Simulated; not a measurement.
These are PBE0-D3(BJ)/def2-SVP values and carry that method's errors. No frequencies were computed at this level.

Input:
```yaml
crystal:
  periodic: [false, false, false]
  atoms:
    - { symbol: O, position_ang: [2.667067, -1.137028, 0.474786] }
    - { symbol: C, position_ang: [1.562357, -0.382394, 0.284092] }
    - { symbol: C, position_ang: [1.696289, 1.005139, 0.315431] }
    - { symbol: C, position_ang: [0.594027, 1.813382, 0.125584] }
    - { symbol: C, position_ang: [-0.657328, 1.261393, -0.097723] }
    - { symbol: C, position_ang: [-0.786828, -0.118816, -0.124136] }
    - { symbol: C, position_ang: [-2.127306, -0.73775, -0.397271] }
    - { symbol: F, position_ang: [-2.268824, -1.94807, 0.16839] }
    - { symbol: F, position_ang: [-3.149424, 0.009645, 0.043916] }
    - { symbol: F, position_ang: [-2.339955, -0.920004, -1.717103] }
    - { symbol: C, position_ang: [0.311802, -0.946259, 0.059963] }
    - { symbol: H, position_ang: [2.44691, -2.076099, 0.432556] }
    - { symbol: H, position_ang: [2.674768, 1.42252, 0.490334] }
    - { symbol: H, position_ang: [0.707116, 2.885768, 0.150638] }
    - { symbol: H, position_ang: [-1.521737, 1.888972, -0.244039] }
    - { symbol: H, position_ang: [0.191063, -2.020398, 0.034584] }
basis:
  gaussian: { orbitals: def2-svp }
hamiltonian:
  xc: pbe0
  dispersion: d3bj
relax:
  max_steps: 150
```

Output:

```
Functional definition: PBE0
2014 factors; integrals over basis functions are off by at most 4.3e-4 eV
mean field evaluation 1: about -17498.7657 eV, gradient 6.2e1 eV
mean field evaluation 2: about -17496.8149 eV, gradient 7.1e1 eV
mean field evaluation 4: about -17506.8439 eV, gradient 4.0e0 eV
mean field evaluation 8: about -17506.9763 eV, gradient 9.0e-2 eV
mean field evaluation 16: about -17506.9763 eV, gradient 2.5e-5 eV
mean field -17506.97628889 eV, -643.3695119619 hartree, gradient 1.3e-5 eV, S^2 0.000000; 0 other end points of the search recorded, 0 dependent functions left out
reference -17506.97631271 eV, -643.3695128374 hartree; 41, 41 occupied and 138, 138 virtual orbitals, 2014 factors
relax step   1: F+E_penalty+E_count = -17507.35743289 eV  Δ(F+E_penalty+E_count) = +0.000e0 eV  max|allowed force component| = 7.844e-1 eV/Å  Δτ_max = 0.0000 Å  (30 SCF iters, accepted)
these checks for a lower state are left out or cut short: starts, cluster_reference, orbital_swaps, neighbouring_geometries, increment
2014 factors; integrals over basis functions are off by at most 4.4e-4 eV
mean field -17507.00965114 eV, -643.3707380022 hartree, gradient 1.1e-5 eV, S^2 0.000000; 0 other end points of the search recorded, 0 dependent functions left out
reference -17507.00967515 eV, -643.3707388843 hartree; 41, 41 occupied and 138, 138 virtual orbitals, 2014 factors
relax step   2: F+E_penalty+E_count = -17507.39044639 eV  Δ(F+E_penalty+E_count) = -3.301e-2 eV  max|allowed force component| = 2.556e-1 eV/Å  Δτ_max = 0.0268 Å  (31 SCF iters, accepted)
these checks for a lower state are left out or cut short: starts, cluster_reference, orbital_swaps, neighbouring_geometries, increment
2014 factors; integrals over basis functions are off by at most 4.4e-4 eV
mean field evaluation 32: about -17507.0126 eV, gradient 1.2e-5 eV
mean field -17507.01263028 eV, -643.3708474834 hartree, gradient 1.2e-5 eV, S^2 0.000000; 0 other end points of the search recorded, 0 dependent functions left out
reference -17507.01265432 eV, -643.3708483670 hartree; 41, 41 occupied and 138, 138 virtual orbitals, 2014 factors
relax step   3: F+E_penalty+E_count = -17507.39320059 eV  Δ(F+E_penalty+E_count) = -2.754e-3 eV  max|allowed force component| = 3.879e-2 eV/Å  Δτ_max = 0.0099 Å  (33 SCF iters, accepted)
these checks for a lower state are left out or cut short: starts, cluster_reference, orbital_swaps, neighbouring_geometries, increment
2014 factors; integrals over basis functions are off by at most 4.4e-4 eV
mean field -17507.01276689 eV, -643.3708525039 hartree, gradient 1.6e-5 eV, S^2 0.000000; 0 other end points of the search recorded, 0 dependent functions left out
reference -17507.01279094 eV, -643.3708533876 hartree; 41, 41 occupied and 138, 138 virtual orbitals, 2014 factors
relax step   4: F+E_penalty+E_count = -17507.39332954 eV  Δ(F+E_penalty+E_count) = -1.289e-4 eV  max|allowed force component| = 2.093e-2 eV/Å  Δτ_max = 0.0065 Å  (25 SCF iters, accepted)
these checks for a lower state are left out or cut short: starts, cluster_reference, orbital_swaps, neighbouring_geometries, increment
2014 factors; integrals over basis functions are off by at most 4.4e-4 eV
mean field -17507.01278981 eV, -643.3708533462 hartree, gradient 6.8e-5 eV, S^2 0.000000; 0 other end points of the search recorded, 0 dependent functions left out
reference -17507.01281385 eV, -643.3708542296 hartree; 41, 41 occupied and 138, 138 virtual orbitals, 2014 factors
relax step   5: F+E_penalty+E_count = -17507.39336385 eV  Δ(F+E_penalty+E_count) = -3.431e-5 eV  max|allowed force component| = 5.265e-3 eV/Å  Δτ_max = 0.0016 Å  (22 SCF iters, accepted)
2014 factors; integrals over basis functions are off by at most 4.4e-4 eV
mean field -17507.01278981 eV, -643.3708533462 hartree, gradient 6.8e-5 eV, S^2 0.000000; 1 other end points of the search recorded, 0 dependent functions left out
reference -17507.01281385 eV, -643.3708542296 hartree; 41, 41 occupied and 138, 138 virtual orbitals, 2014 factors
Total energy: -17507.39338788 eV, -643.3848400673 hartree
Atom 0 at     2.671689    -1.134552     0.472833 Å, force     0.005265     0.000753     0.001421 eV/Å
Atom 1 at     1.566598    -0.389238     0.282244 Å, force     0.000611    -0.002224     0.001495 eV/Å
Atom 2 at     1.706037     1.003394     0.308689 Å, force    -0.001675     0.001450    -0.000996 eV/Å
Atom 3 at     0.593814     1.815096     0.123794 Å, force    -0.000215     0.000474    -0.000189 eV/Å
Atom 4 at    -0.668429     1.262086    -0.091124 Å, force    -0.001059    -0.001630    -0.000084 eV/Å
Atom 5 at    -0.799711    -0.124539    -0.119541 Å, force     0.001186     0.000533     0.001315 eV/Å
Atom 6 at    -2.138709    -0.745031    -0.407950 Å, force     0.000881    -0.000113    -0.002984 eV/Å
Atom 7 at    -2.260754    -1.949566     0.160827 Å, force    -0.000788    -0.001512     0.001381 eV/Å
Atom 8 at    -3.143498     0.014242     0.034836 Å, force    -0.001871     0.000653     0.001195 eV/Å
Atom 9 at    -2.325720    -0.915350    -1.722517 Å, force     0.000948     0.000101     0.000188 eV/Å
Atom 10 at     0.306762    -0.952526     0.067917 Å, force    -0.000235     0.002584    -0.000440 eV/Å
Atom 11 at     2.443441    -2.069378     0.431525 Å, force    -0.004422    -0.000362    -0.001523 eV/Å
Atom 12 at     2.698135     1.424886     0.480339 Å, force    -0.000897    -0.000127    -0.000918 eV/Å
Atom 13 at     0.711779     2.900714     0.151021 Å, force     0.000258    -0.001432     0.000762 eV/Å
Atom 14 at    -1.543576     1.898340    -0.228265 Å, force     0.001648     0.000328    -0.000418 eV/Å
Atom 15 at     0.182138    -2.038577     0.055374 Å, force     0.000364     0.000525    -0.000205 eV/Å
Dipole moment:     0.368085    -0.037431     0.084319 e Å
```

Cost: roughly 100 core-seconds.
